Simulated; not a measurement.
The strontium ion Sr3+, 35 electrons, occupied as [Ar] 3d10 4s2 4p4.75 4f0.25 (fractional occupations, a model configuration).

All-electron calculation, Dirac Kohn-Sham, B86b exchange with PBE correlation, spin-unpolarised, spherical densities, finite nucleus; open shells are shared between the two j in proportion to 2j + 1; Fermi nuclear charge, rms radius 4.224 fm. Program: a radial shooting solver on a logarithmic mesh with Libxc functionals.

Energy parts (eV):
| part | energy |
|---|---|
| total | -86468.808 |
| kinetic | 89072.486 |
| electron-nucleus | -207533.723 |
| Hartree | 34839.514 |
| exchange-correlation | -2847.085 |

Orbitals (lengths in bohr, moments of r in powers of bohr; <r^-3> diverges for s and p1/2; r(90%) holds 90 % of the orbital's charge):
| orbital | occ. | eigenvalue (eV) | <r> | <r^2> | r(90%) | <r^-3> | small-component weight |
|---|---|---|---|---|---|---|---|
| 1s1/2 | 2 | -15966.77 | 0.03916 | 0.002066 | 0.0701 | - | 1.91e-02 |
| 2s1/2 | 2 | -2190.299 | 0.1722 | 0.03500 | 0.267 | - | 3.84e-03 |
| 2p1/2 | 2 | -1996.306 | 0.1474 | 0.02669 | 0.241 | - | 3.83e-03 |
| 2p3/2 | 4 | -1927.866 | 0.1516 | 0.02809 | 0.247 | 1713 | 3.73e-03 |
| 3s1/2 | 2 | -366.4788 | 0.4916 | 0.2775 | 0.729 | - | 9.69e-04 |
| 3p1/2 | 2 | -296.0014 | 0.4910 | 0.2816 | 0.746 | - | 9.16e-04 |
| 3p3/2 | 4 | -285.4979 | 0.5014 | 0.2934 | 0.761 | 265.8 | 8.88e-04 |
| 3d3/2 | 4 | -161.8136 | 0.4951 | 0.2986 | 0.802 | 36.34 | 7.73e-04 |
| 3d5/2 | 6 | -159.9777 | 0.4987 | 0.3029 | 0.808 | 34.95 | 7.64e-04 |
| 4s1/2 | 2 | -70.9828 | 1.319 | 1.967 | 1.92 | - | 1.94e-04 |
| 4p1/2 | 1.58333 | -52.8706 | 1.463 | 2.440 | 2.16 | - | 1.59e-04 |
| 4p3/2 | 3.16667 | -51.5574 | 1.490 | 2.529 | 2.20 | 33.42 | 1.55e-04 |
| 4f5/2 | 0.107143 | -10.5535 | 4.302 | 21.19 | 6.49 | 0.04113 | 1.64e-05 |
| 4f7/2 | 0.142857 | -10.5528 | 4.302 | 21.20 | 6.49 | 0.04108 | 1.64e-05 |

The highest occupied level is 4f7/2 at -10.553 eV. Summed over all electrons, <r^2> = 26.65 bohr^2, which gives a Langevin (diamagnetic) susceptibility term of -21.1 x 10^-6 cm^3/mol.

Timing: the calculation behind this took 0.13 s of wall time on one thread of AMD EPYC 7R43. The host was shared with other jobs, which can slow a run.
